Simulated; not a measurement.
`[F][GeH2][CH2]Cl` + `BO` → `B[O][GeH2][F]` + `CCl`  (ligand exchange at a Ge–C bond)

Gas-phase electronic energies from the program, PBE0-D4/def2-TZVP geometries. CCSD(T)/CBS adds triple-zeta CCSD(T) − MP2 to the extrapolated MP2 energy (def2 sets, frozen cores). This one scheme is used for every species. Functionals use def2-TZVPP. B3LYP here is the variant with VWN-RPA as its local correlation; programs differ in this. For Ge outer-core shells are correlated without core-valence functions, which leaves a few kJ/mol of doubt a bond. Scalar relativity is left out up to krypton. One conformer a species, not always the lowest.

```
             level  ΔE (kJ/mol)
          B3LYP-D4        -57.6
           ωB97M-V        -55.3
              PBE0        -52.0
     HF/def2-TZVPP        -75.6
SCS-MP2/def2-TZVPP        -62.6
CCSD(T)/def2-TZVPP        -58.3
      HF/CBS(def2)        -77.3
     MP2/CBS(def2)        -54.4
```

(1) What does CCSD(T)/CBS give? (Best estimate.)

Largest T1 diagnostic among the species: 0.014.

## Answers

(1) The calculation gave: -54.4 kJ/mol. The listed levels differ from it by -3.2, -0.9, 2.4, -21.2, -8.2, -3.9, -22.9, 0.0 kJ/mol.

In def2-TZVPP, CCSD(T) changes the Hartree–Fock value by +17.3 kJ/mol (the triples alone add +1.4 kJ/mol) and MP2 changes it by +17.4 kJ/mol.

CCSD(T)/CBS has its own doubt, a few kJ/mol and more with outer-core shells, so smaller differences from it don't rank the levels.

Wall-clock times of runs on species here (5 to 8 atoms): PBE0-D4/def2-TZVPP single point (4 runs), 0.65 to 3.2 s each on 2 to 4 threads; B97M-V/def2-TZVPP single point (3 runs), 2.5 to 13 s each on 2 threads; PBE0-D4/def2-TZVP relaxation (4 runs), 3.9 to 57 s each on 2 to 4 threads; CCSD(T)/def2-TZVPP single point (4 runs), 2.5 s to 2.1 min each on 2 to 4 threads. The processor was Arm Neoverse V1 (where recorded). Some hosts were shared, and the program was a development build.
